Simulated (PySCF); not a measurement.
Bonds: Ti1-C2, Ti1-C4, Ti1-C5, Ti1-C6, Ti1-C7, Ti1-C15, Ti1-C19, Ti1-C23, C2-C3, C2-C4, C2-C7, C4-C5, C5-C6, C6-C7. C3 carries H8, H9, H10; C4 carries H11; C5 carries H12; C6 carries H13; C7 carries H14; C15 carries H16, H17, H18; C19 carries H20, H21, H22; C23 carries H24, H25, H26.

[PySCF 2.14.0 with density-fitted response routines: NMR shieldings at B3LYP/pcSseg-1 (pcSseg-2 on Ti)/GIAO; PBE0-D3(BJ)/def2-SVP structure; averaged over atoms made equivalent by symmetry, fast rotation or ring inversion; single conformer; no solvent model; no relativistic terms]

Shifts are taken against calculated references (same method and geometry level): 13C and 1H against TMS; 49Ti vs TiCl4.

```csv
atoms,nucleus,count,δ (ppm)
H8/H9/H10,1H,3,?
H16/H17/H18/H20/H21/H22/H24/H25/H26,1H,9,1.20
H11/H14,1H,2,?
C4/C7,13C,2,114.4
Ti1,49Ti,1,443
C15/C19/C23,13C,3,59.1
C5/C6,13C,2,119.0
H12/H13,1H,2,?
C3,13C,1,18.0
C2,13C,1,136.5
```

Estimate the values marked ?.

Answers


- H12/H13: 5.94 ppm, hydrogen on a carbon bonded to 2 C, Ti
- H11/H14: 5.79 ppm, hydrogen on a carbon bonded to 2 C, Ti
- H8/H9/H10: 2.03 ppm, hydrogen on a carbon bonded to C

Shifts are as computed, not scaled to solution data. Of 1211 compounds with measured shifts, 218 miss one by over three times the rms of a fit or turn the order of signals round; such compounds aren't used in these exercises. The averaged H atoms aren't alike in the static structure (σ from 29 to 31 ppm); the average presumes fast exchange among these sites.

Run time: the B3LYP/pcSseg-1 Ti:pcSseg-2 NMR shielding run behind this (26 atoms in its input) took 2 min on 2 threads of AMD EPYC 7571, with a peak memory of 2.3 GiB. The host was shared with other jobs.
